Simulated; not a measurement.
Reactions of CH$_{2}$ClF$_{3}$Si, SMILES `FC(F)(F)[SiH2]Cl`.

Isolated molecules relaxed with PBE0-D4/def2-TZVP; ΔE leaves out vibrations. CCSD(T)/CBS adds triple-zeta CCSD(T) − MP2 to the extrapolated MP2 energy (def2 sets, frozen cores). This one scheme is used for every species. Double bonds are as drawn, so ΔE can hold a change between cis and trans. DFT in def2-TZVPP. Elements past krypton have def2 core potentials. For Sn, Y outer-core shells are correlated without core-valence functions, which leaves a few kJ/mol of doubt a bond. Each species was taken in one conformer, which may not be the lowest.

```
                                                                               reaction  CCSD(T)/CBS(def2) (kcal/mol)
                        `FC(F)(F)[SiH2]Cl` + `C[SiH2]N` → `C[SiH2]N[SiH2]Cl` + `FC(F)F`                             ?
  `FC(F)(F)[SiH2]Cl` + `[CH3][Y]([CH3])[Cl]` → `C[SiH2]C(F)(F)F` + `[CH3][Y]([Cl])[Cl]`                         -41.5
                `FC(F)(F)[SiH2]Cl` + `O/C=C(/O)CF` → `O/C=C(\O)[SiH2]Cl` + `FCC(F)(F)F`                         -15.0
                    `FC(F)(F)[SiH2]Cl` + `O[SiH](O)S` → `O[SiH](O)S[SiH2]Cl` + `FC(F)F`                         -25.9
                    `FC(F)(F)[SiH2]Cl` + `F[SiH](F)S` → `F[SiH](F)S[SiH2]Cl` + `FC(F)F`                         -24.5
                              `FC(F)(F)[SiH2]Cl` + `BNCC` → `BN(CC)[SiH2]Cl` + `FC(F)F`                         -20.8
                          `FC(F)(F)[SiH2]Cl` + `N[SiH3]` → `[SiH3]N[SiH2]Cl` + `FC(F)F`                             ?
                   `FC(F)(F)[SiH2]Cl` + `[OH][SnH3]` → `FC(F)(F)[O][SnH3]` + `[SiH3]Cl`                             ?
`FC(F)(F)[SiH2]Cl` + `F[Si](F)(Cl)O[SiH3]` → `F[Si](F)(Cl)O[SiH2]Cl` + `FC(F)(F)[SiH3]`                          -4.3
                              `FC(F)(F)[SiH2]Cl` + `C=C=N` → `C=C=N[SiH2]Cl` + `FC(F)F`                         -25.8
```

(1) Fill in the missing values. (Estimate.)

Largest T1 diagnostic: 0.015, for `C=C=N`.

Results:

(1) The calculation gave: `FC(F)(F)[SiH2]Cl` + `C[SiH2]N` → `C[SiH2]N[SiH2]Cl` + `FC(F)F`: -27.4 kcal/mol; `FC(F)(F)[SiH2]Cl` + `N[SiH3]` → `[SiH3]N[SiH2]Cl` + `FC(F)F`: -26.7 kcal/mol; `FC(F)(F)[SiH2]Cl` + `[OH][SnH3]` → `FC(F)(F)[O][SnH3]` + `[SiH3]Cl`: -8.7 kcal/mol.

Wall-clock times of runs on species here (5 to 15 atoms): PBE0-D4/def2-TZVPP single point (26 runs), 0.6 to 15 s each on 2 to 4 threads, plus one NVIDIA H100 GPU for 2 of the runs; PBE0-D4/def2-TZVP relaxation (26 runs), 3.8 s to 2.3 min each on 2 to 4 threads, plus one NVIDIA H100 GPU for 3 of the runs; CCSD(T)/def2-TZVPP single point (26 runs), 2.6 s to 6.6 min each on 2 to 4 threads, plus one NVIDIA H100 GPU for 3 of the runs; PBE0-D4/def2-TZVP vibrational analysis (23 runs), 11 s to 4.1 min each on 2 to 4 threads, plus one NVIDIA H100 GPU for 2 of the runs. They ran on various AMD EPYC, Arm Neoverse and Intel Xeon processors (where recorded). Some hosts and some GPUs were shared with other jobs. The program was a development build.
